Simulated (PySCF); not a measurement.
A PySCF script (with the pyscf-properties extension) for the NMR shieldings of `C=CC1=C(C)[P@](C)(=S)C=C1`, C₈H₁₁PS, on a GFN2-xTB geometry:

```python
import basis_set_exchange as bse
import numpy as np
from pyscf import gto, dft
from pyscf.prop import nmr

atoms = """
C     3.157176   -1.227920    0.091038
C     2.284741   -0.225706    0.047369
C     0.854589   -0.329090    0.258689
C    -0.004819    0.709511    0.102172
C     0.279767    2.122948   -0.262525
P    -1.695161    0.173007    0.516148
C    -2.641332    0.158411   -1.061143
S    -2.572220    1.101574    1.977641
C    -1.129026   -1.522084    0.806059
C     0.199259   -1.574409    0.662640
H     4.206255   -1.059610   -0.081006
H     2.870596   -2.245556    0.292684
H     2.640827    0.771782   -0.174365
H     0.511847    2.213035   -1.325455
H     1.124404    2.517373    0.301840
H    -0.596336    2.734508   -0.044507
H    -2.090314   -0.368725   -1.836745
H    -2.822740    1.191527   -1.356324
H    -3.597870   -0.329010   -0.874610
H    -1.767146   -2.327129    1.127166
H     0.778584   -2.467494    0.832762
"""
names = dict.fromkeys(["C", "P", "S", "H"], "pcSseg-1")
basis = {el: gto.basis.parse(bse.get_basis(n, elements=[el], fmt="nwchem")) for el, n in names.items()}
mol = gto.M(atom=atoms, basis=basis, charge=0, verbose=0)
mf = dft.RKS(mol, xc="PBE0")
mf.grids.level = 2
mf.grids.alignment = dft.numint.BLKSIZE   # the property module wants whole blocks of grid points
mf.conv_tol = 1e-9
mf.kernel()

calc = nmr.RKS(mf)   # GIAO
C = mf.mo_coeff
Co = C[:, mf.mo_occ > 0]
resp = mf.gen_response(singlet=True, hermi=2)
def vind(x):   # induced exchange potential for any number of trial vectors
    d = np.einsum("pi,xij,qj->xpq", C, 2 * x.reshape(-1, C.shape[1], Co.shape[1]), Co, optimize=True)
    return np.einsum("xpq,pi,qj->xij", resp(d - d.transpose(0, 2, 1)), C, Co, optimize=True).ravel()
mo1, _ = nmr.rhf.solve_mo1(calc, with_cphf=vind)
sigma = calc.kernel(mo1)
for i, s in enumerate(sigma):   # ppm
    w = np.linalg.eigvalsh((s + s.T) / 2)
    print("%2d %-2s iso %8.1f  s11 %8.1f  s22 %8.1f  s33 %8.1f" % (i, mol.atom_pure_symbol(i), w.mean(), *w))
```

Problem. What does it print?

Solution. 
```
 0 C  iso     63.3  s11    -44.5  s22     63.3  s33    171.1
 1 C  iso     50.0  s11    -68.5  s22     54.4  s33    164.0
 2 C  iso     41.5  s11    -58.8  s22     44.2  s33    139.0
 3 C  iso     38.4  s11    -41.7  s22     15.3  s33    141.8
 4 C  iso    176.2  s11    158.6  s22    184.1  s33    185.8
 5 P  iso    270.4  s11    163.6  s22    276.9  s33    370.7
 6 C  iso    163.6  s11    142.8  s22    151.9  s33    196.0
 7 S  iso    785.4  s11    624.5  s22    809.6  s33    922.2
 8 C  iso     47.7  s11    -50.2  s22     46.9  s33    146.6
 9 C  iso     43.4  s11    -71.7  s22     48.3  s33    153.7
10 H  iso     25.9  s11     23.9  s22     24.6  s33     29.4
11 H  iso     25.9  s11     23.2  s22     24.0  s33     30.4
12 H  iso     24.8  s11     21.6  s22     22.3  s33     30.5
13 H  iso     30.0  s11     26.1  s22     26.6  s33     37.1
14 H  iso     29.5  s11     24.8  s22     27.5  s33     36.3
15 H  iso     29.2  s11     23.9  s22     30.8  s33     32.9
16 H  iso     30.6  s11     25.7  s22     28.2  s33     37.8
17 H  iso     30.0  s11     26.3  s22     28.7  s33     34.9
18 H  iso     29.9  s11     26.2  s22     27.5  s33     35.9
19 H  iso     25.4  s11     24.0  s22     24.7  s33     27.4
20 H  iso     24.4  s11     21.7  s22     22.9  s33     28.7
```

These numbers come from an equivalent density-fitted implementation of the same equations, which agrees with the script to about 0.01 ppm for H and up to a few tenths of a ppm for heavy atoms, so last digits may differ.

Problem. Turn these shieldings into chemical shifts. Referencing at the same level of theory: ¹³C (186.93 ppm) and ¹H (31.72 ppm) vs TMS; ³¹P (318.38 ppm) against H3PO4; ³³S (503.73 ppm) against CS2.

Solution. Averaging equivalent atoms: C 3: 148.5; C 2: 145.5; C 9: 143.5; C 8: 139.2; C 1: 136.9; C 0: 123.6; C 6: 23.4; C 4: 10.8; P 5: 48.0; S 7: -282; H 20: 7.30; H 12: 6.94; H 19: 6.36; H 11: 5.85; H 10: 5.78; H 13/14/15: 2.16; H 16/17/18: 1.58 ppm. Experimental scales use liquid or dissolved standards, which lie at an offset from isolated H3PO4.

Size and cost of the density-fitted run: 239 basis functions, 78 s wall time on 1 thread of an Arm Neoverse V1, shared host; peak memory 1.1 GiB.
